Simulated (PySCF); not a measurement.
Below is a simulated gas-phase C 1s photoelectron spectrum of MgMe(CCH), `C#[C][Mg][CH3]`.

Every computed line was given a Gaussian of 1.0 eV full width at half maximum and an area set by the number of equivalent atoms; the highest printed point is 100. Method used: delta-SCF UKS SCAN, pcX-2 on the ionised atom, pcseg-1 elsewhere, spin-free X2C (PySCF 2.14.0).

binding energy (eV), intensity and a bar:
```
    287.8          0 
    287.9          1 
    288.0          1 
    288.1          3 #
    288.2          5 #
    288.3          8 ##
    288.4         13 ####
    288.5         20 ######
    288.6         29 #########
    288.7         40 ############
    288.8         52 ################
    288.9         65 ####################
    289.0         78 #######################
    289.1         88 ##########################
    289.2         96 #############################
    289.3        100 ##############################
    289.4        100 ##############################
    289.5         97 #############################
    289.6         91 ###########################
    289.7         83 #########################
    289.8         74 ######################
    289.9         64 ###################
    290.0         54 ################
    290.1         44 #############
    290.2         35 ##########
    290.3         26 ########
    290.4         19 ######
    290.5         13 ####
    290.6          9 ###
    290.7          5 ##
    290.8          3 #
    290.9          2 #
    291.0          1 
    291.1          1 
    291.2          0 
    291.3          0
```

Task: How many maxima does the curve show, and how many computed lines lie under it?

Result: The curve has 1 maximum (at 289.4 eV). Under it lie 3 lines from 3 inequivalent carbon sites. At this width some lines have no maximum of their own.

Task: Decompose the envelope and assign each component. Bonds: Mg1–C2, Mg1–C6, C6–C7. Hydrogens: H3, H4, H5 on C2; H8 on C7.

Result: 
| position (eV) | relative area | line | atoms | environment |
| --- | --- | --- | --- | --- |
| 289.21 | 1 | C 1s | C2 | carbon bonded to Mg and 3 H |
| 289.24 | 1 | C 1s | C6 | carbon bonded to C and Mg |
| 289.84 | 1 | C 1s | C7 | carbon bonded to C and H |

The listed C 1s values span 0.63 eV, from C2 (bonded to 3 H and Mg) to C7 (bonded to C and H). The values 289.21 and 289.24 eV lie too close for their order to be trusted.

Shake-up satellites, vibrational structure and lifetime widths aren't simulated. The unrestricted hole states depart most from a pure doublet (⟨S²⟩ = 0.75; over 0.85 named) for C 1s of C6 (0.87) and C 1s of C7 (0.87), which makes these values less certain. Geometry: PBE0-D3(BJ)/def2-SVP; no solvent, vibrations or thermal averaging.

The PySCF run behind this (8 atoms in its input) took 20 s on one thread (processor not recorded).
